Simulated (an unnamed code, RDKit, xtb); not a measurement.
Species: boron oxyfluoride, sum formula BOF, net charge 0, singlet state. SMILES: O=BF

Atoms: F1, B2, O3. Bonds: F1-B2, B2-O3.

Optimised bond lengths (Å) and angles (degrees) at several levels: GFN-FF with xtb; HF/def2-TZVP with the unnamed code; SVWN5/def2-TZVP with the unnamed code; PBE/def2-TZVP with the unnamed code.

```
coordinate  GFN-FF  HF/def2-TZVP  SVWN5/def2-TZVP  PBE/def2-TZVP
----------  ------  ------------  ---------------  -------------
F1-B2        1.319         1.267            1.282              ?
B2-O3        1.191         1.187            1.211              ?
F1-B2-O3     180.0         180.0            180.0              ?
```

Task: Fill in the missing entries.

Result: 
- F1-B2, PBE/def2-TZVP: 1.295
- B2-O3, PBE/def2-TZVP: 1.219
- F1-B2-O3, PBE/def2-TZVP: 180.0
